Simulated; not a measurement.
Question: Species: neutral polonium. Configuration: [Hg] 6p4. All-electron calculation, Dirac Kohn-Sham, PBEsol, spin-unpolarised, spherical densities, finite nucleus; open shells are shared between the two j in proportion to 2j + 1; Fermi nuclear charge, rms radius 5.5628 fm. Program: a radial shooting solver on a logarithmic mesh with Libxc functionals.

Spin-orbit splittings of the eigenvalues, e(l+1/2) - e(l-1/2), with zeta = 2 splitting/(2l+1) and mean radii in bohr:

| shell | occ. | splitting (eV) | zeta (eV) | <r> j=l-1/2 | <r> j=l+1/2 |
|---|---|---|---|---|---|
| 2p | 6 | 2455 | 1637 | 0.05292 | 0.06209 |
| 3p | 6 | ? | ? | 0.1587 | 0.1754 |
| 3d | 10 | 116.5 | 46.60 | 0.1521 | 0.1572 |
| 4p | 6 | 136.9 | 91.27 | 0.3705 | 0.4054 |
| 4d | 10 | 25.55 | 10.22 | 0.4080 | 0.4191 |
| 4f | 14 | 5.979 | 1.708 | 0.4262 | 0.4322 |
| 5p | 6 | 27.22 | 18.14 | 0.8592 | 0.9471 |
| 5d | 10 | 3.447 | 1.379 | 1.153 | 1.194 |
| 6p | 4 | 2.442 | 1.628 | 2.537 | 2.942 |

Estimate the 3p splitting.

Answer: 551.5 eV (zeta = 367.6 eV).

Timing: the run behind this took 0.23 s of wall time on one thread (processor not recorded).
